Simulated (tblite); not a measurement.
Species: C6H6ClO2 (doublet state).
Atom-mapped SMILES: `[O:1]=[CH:2][O:3][C@@H:4]1[CH:5]=[CH:6][C:7]1[CH2:8][Cl:9]` (hydrogens: H10 on C2; H11 on C4; H12 on C5; H13 on C6; H14, H15 on C8)

Structure used (GFN2-xTB), in Å, numbered top down from 1:
```
atom  x, y, z in Å
O1    -0.8867   -1.4381   -1.9688
C2    -1.5707   -0.5167   -1.6347
O3    -1.5898    0.0629   -0.4476
C4    -0.6812   -0.4516    0.5210
C5    -0.7338    0.2443    1.8665
C6     0.5696    0.6739    1.7372
C7     0.7450    0.1003    0.4700
C8     1.7252    0.1437   -0.5963
Cl9    1.3507    1.5709   -1.7045
H10   -2.3079   -0.0153   -2.2830
H11   -0.7457   -1.5451    0.5334
H12   -1.5173    0.3567    2.5854
H13    1.2302    1.2219    2.3834
H14    1.6722   -0.7273   -1.2477
H15    2.7357    0.3275   -0.2361
```

Method: GFN2-xTB as coded in tblite; computed harmonic values from a numerical Hessian at the method's own geometry, unscaled. Against measured fundamentals such values can be off by several per cent, at times by over 20. One conformer, not necessarily the lowest. Open shells enter through the occupations alone, without spin polarisation, and single modes of such species can be off by tens of per cent.

Harmonic wavenumbers (cm⁻¹): 32.5, 55.4, 79.1, 150.3, 192.9, 255.0, 285.1, 342.6, 423.7, 545.5, 619.3, 622.5, 696.6, 765.1, 851.0, 891.2, 927.1, 941.2, 980.2, 1006.0, 1053.4, 1085.4, 1133.0, 1154.3, 1158.2, 1171.7, 1238.1, 1281.7, 1344.3, 1352.9, 1401.4, 1527.9, 1783.4, 2840.4, 2916.0, 2984.6, 3000.8, 3134.2, 3180.7.

A = 1592, B = 1394, C = 881.3 MHz; mass 145.006 u (most abundant isotopes); point group C1, symmetry number 1; spin multiplicity 2.

Zero-point energy?

½Σν̃ = 22702 cm⁻¹ = 271.58 kJ/mol.

Give the ideal-gas entropy at 273.15 K and 1 bar in the rigid-rotor, harmonic-oscillator model (classical rotation).

Translation 169.10, rotation 122.28, vibration 106.00, spin (R ln 2) 5.76: S = 403.2 J/(mol K).

And Cp and H(273.15 K) − H(0)?

Cp = 132.72 J/(mol K), of which vibrations give 99.46 (their classical limit is 39 R = 324.3); H(273.15 K) − H(0) = 23.40 kJ/mol without the zero-point energy, 14.31 from vibrations.

Blend soft modes into free rotors: weight 1/[1 + (100 cm⁻¹/ν̃)⁴] for the oscillator and the rest for a rotor with moment μB/(μ + B), μ = h/(8π²ν), B = 10⁻⁴⁴ kg m². What vibrational entropy results?

92.95 J/(mol K) in place of 106.00, which changes −T·S at 273.15 K by +3.56 kJ/mol.

Which modes carry the vibrational entropy at 273.15 K?

32.5 cm⁻¹: 23.00; 55.4 cm⁻¹: 18.58; 79.1 cm⁻¹: 15.65; 150.3 cm⁻¹: 10.47; 192.9 cm⁻¹: 8.53; 255.0 cm⁻¹: 6.46 J/(mol K); the other 33 give 23.30 together.

What must be added to the electronic energy to get the Gibbs energy at 273.15 K and 1 bar?

ZPE + [H(273.15 K) − H(0)] − T·S = 271.58 + 23.40 − 110.12 = 184.86 kJ/mol.

How do the functions run with temperature in this model?

| T (K) | S (J/(mol K)) | Cp (J/(mol K)) | H − H(0) (kJ/mol) | G − H(0) (kJ/mol) | ln q(vib) |
| --- | --- | --- | --- | --- | --- |
| 100 | 304.2 | 75.1 | 5.54 | -24.88 | 2.21 |
| 200 | 366.0 | 107.0 | 14.64 | -58.57 | 4.73 |
| 300 | 416.0 | 142.4 | 27.09 | -97.72 | 7.06 |
| 500 | 504.4 | 205.1 | 62.21 | -189.98 | 11.54 |
| 800 | 614.3 | 261.0 | 133.01 | -358.41 | 17.85 |
| 1000 | 675.1 | 283.5 | 187.60 | -487.48 | 21.70 |

q(vib) and H(0) count from the zero-point level.

Hindered rotation and anharmonicity are outside this model. Other conformers, if any are populated, would add a mixing term that is left out. The structure is chiral; the term R ln 2 for an equal mix with its mirror image is left out.

Timing: the GFN2-xTB harmonic vibrations run behind this (15 atoms in its input) took 0.44 s on one thread of Arm Neoverse V2. The host was shared with other jobs.
